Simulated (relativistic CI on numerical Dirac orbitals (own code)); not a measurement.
Radial parameters of Ra XXXII

Calculated at this level of theory: Dirac-Coulomb-Breit CI, separate exchange-only KLI orbitals for each configuration, QED by a radiative potential, unscaled Slater integrals (own radial code, finite nucleus).

Slater integrals F^k, G^k are unscaled and averaged over j, outside the closed core [Ar] 3d10; ζ comes from projecting the Hamiltonian with its Breit term on Σ l·s of the shell.

- 4s²4p⁶4d¹⁰4f¹¹: F^2(4f,4f) = 292400, F^4(4f,4f) = 189960, F^6(4f,4f) = 138700, ζ(4f) = 20623 cm⁻¹; <r>(4f) = 0.3559, <r^2>(4f) = 0.1459 (bohr units).
- 4s²4p⁶4d¹⁰4f¹⁰5s: F^2(4f,4f) = 294980, F^4(4f,4f) = 191750, F^6(4f,4f) = 140050, ζ(4f) = 21025, G^3(4f,5s) = 41935 cm⁻¹; <r>(4f) = 0.3533, <r^2>(4f) = 0.1437, <r>(5s) = 0.6364, <r^2>(5s) = 0.4514 (bohr units).
- 4s²4p⁶4d⁹4f¹²: ζ(4d) = 115030, F^2(4f,4f) = 291990, F^4(4f,4f) = 189680, F^6(4f,4f) = 138490, F^2(4d,4f) = 270920, F^4(4d,4f) = 176140, G^1(4d,4f) = 291120, G^3(4d,4f) = 195980, G^5(4d,4f) = 142540, ζ(4f) = 20476 cm⁻¹; <r>(4d) = 0.3681, <r^2>(4d) = 0.1553, <r>(4f) = 0.3563, <r^2>(4f) = 0.1463 (bohr units).

Averages of the first 10 configurations, taken without configuration mixing, which lowers the lowest level and can move excited configurations by several eV; other configurations of the list can lie among them:

| Configuration | Parity | States | Average energy above the lowest level (eV) |
| --- | --- | --- | --- |
| 4s²4p⁶4d¹⁰4f¹¹ | odd | 364 | 19.9 |
| 4s²4p⁶4d¹⁰4f¹⁰5s | even | 2002 | 182.2 |
| 4s²4p⁶4d⁹4f¹² | even | 910 | 352.9 |
| 4s²4p⁶4d¹⁰4f⁹5s² | odd | 2002 | 356.8 |
| 4s²4p⁶4d¹⁰4f¹⁰5p | odd | 6006 | 285.7 |
| 4s²4p⁶4d⁸4f¹³ | odd | 630 | 688.6 |
| 4s²4p⁵4d¹⁰4f¹² | odd | 546 | 680.1 |
| 4s²4p⁶4d¹⁰4f¹⁰5d | even | 10010 | 411.9 |
| 4s4p⁶4d¹⁰4f¹² | even | 182 | 956.2 |
| 4s²4p⁴4d¹⁰4f¹³ | odd | 210 | 1341.0 |

Time and hardware: the calculation behind this took 1.6 s of wall time on one thread (processor not recorded).
